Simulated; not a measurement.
Values are calculated unless marked as measured or tabulated.
Isoelectronic series with 88 electrons, each ion in its NIST ground configuration. Level of theory: non-relativistic Kohn-Sham, PBE, spin-polarised, spherical densities, point nucleus; open shells are filled with parallel spins first (spin-orbit coupling, left out, can overturn this in heavy ions) (a radial shooting solver on a logarithmic mesh with Libxc functionals). Total energies (hartree) and orbital eigenvalues (hartree) (* marks an orbital that is empty in some or all of the ions):

ion,configuration,E (hartree),7s*,6p,6s
Ra,[Rn] 7s2,-23098.1747,-0.10996,-0.63176,-1.04662
Ac+,[Rn] 7s2,-23725.8633,-0.31101,-1.00636,-1.46295
Th2+,[Rn] 5f1 6d1,-24363.1888,-0.46609,-1.21212,-1.68286
Pa3+,[Rn] 5f2,-25009.9096,-0.70252,-1.58280,-2.08271
U4+,[Rn] 5f2,-25665.7132,-1.00618,-2.08277,-2.62407
Np5+,[Rn] 5f2,-26330.6923,-1.34249,-2.62469,-3.20752
Pu6+,[Hg] 5f3 6p5,-27004.8094,-1.70031,-3.16811,-3.78333
Am7+,[Hg] 5f3 6p5,-27688.2719,-2.09334,-3.78099,-4.43751
Cm8+,[Hg] 5f5 6p3,-28381.5121,-2.48572,-4.33157,-5.01097
Bk9+,[Hg] 5f6 6p2,-29083.9317,-2.90028,-4.92344,-5.63529
Cf10+,[Hg] 5f6 6p2,-29795.4802,-3.36645,-5.62626,-6.37922

Timing: 11 timed runs behind this took 0.19 to 0.31 s of wall time each (median 0.25 s), on one thread (processor not recorded).
